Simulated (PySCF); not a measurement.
Species: C4H2F3OP.
Numbering: `[F:1][C:2]([F:3])([F:4])[c:5]1[cH:6][o:7][cH:8][p:9]1`

Geometry (GFN2-xTB, Å), atoms numbered from 1 in this order:
```xyz
11
C4H2F3OP angstrom
F     -2.0615    0.2911    1.4203
C     -1.7087   -0.0881    0.1775
F     -2.2801   -1.2799   -0.0379
F     -2.3092    0.7837   -0.6549
C     -0.2391   -0.1396   -0.0095
C      0.5936    0.9269    0.1652
O      1.8692    0.6661   -0.0534
C      2.0589   -0.6115   -0.4032
P      0.6599   -1.5939   -0.4882
H      0.3404    1.9321    0.4522
H      3.0819   -0.8843   -0.5941
```

NICS is the negative of the GIAO shielding at a point without a nucleus: at the ring centre (0) and 1 Å above and below it (1); zz is the component along the ring normal. Level: GIAO PBE0/pcSseg-1 (PySCF, non-relativistic, gas phase) on the GFN2-xTB geometry, one conformer.

Ring bond lengths (Å), with Mayer bond orders in brackets: C5–C6 1.364 (1.53), C6–O7 1.320 (1.10), O7–C8 1.338 (1.07), C8–P9 1.712 (1.54), P9–C5 1.776 (1.12).

What do the NICS probes read (ppm)?

| ring | type | NICS(0) | NICS(1), two faces | NICS(1)zz, two faces | rms pucker (Å) | centre to ring atoms, mean (Å) |
| --- | --- | --- | --- | --- | --- | --- |
| C5–C6–O7–C8–P9 | 5-membered ring with O and P; formal bonds all aromatic | -12.2 | -11.3 / -11.3 | -26.6 / -26.6 | 0.00 | 1.27 |

What can be read from them?

- C5–C6–O7–C8–P9: mean NICS(1)zz -26.6 ppm, shielded.

What does the geometric index give? Use HOMA with the parameters of Krygowski (1993).

- C5–C6–O7–C8–P9: HOMA 0.56; the largest term is that of O7–C8, α(R − Ropt)² = 0.84.

What field does 11.7 T along the ring normal induce along that normal at the second NICS(1) probe listed for ring C5–C6–O7–C8–P9, 1 Å off the ring?

NICSzz × B0 = -26.6 ppm × 11.7 T = -311 μT, against the applied field.

Give the inner angles of the rings and the Hirshfeld charges of the ring atoms.

- C5–C6–O7–C8–P9: C5 111.5° (-0.130 e), C6 114.5° (+0.033 e), O7 111.6° (-0.034 e), C8 116.4° (-0.037 e), P9 86.0° (+0.076 e); sum 540.0° against 540° for a flat convex ring.

The PBE0/pcSseg-1 NMR shielding run behind this (11 atoms in its input) took 23 s (wall time) on one thread of Arm Neoverse V1, with a peak memory of 0.75 GiB. The host was shared with other jobs, which can slow a run.
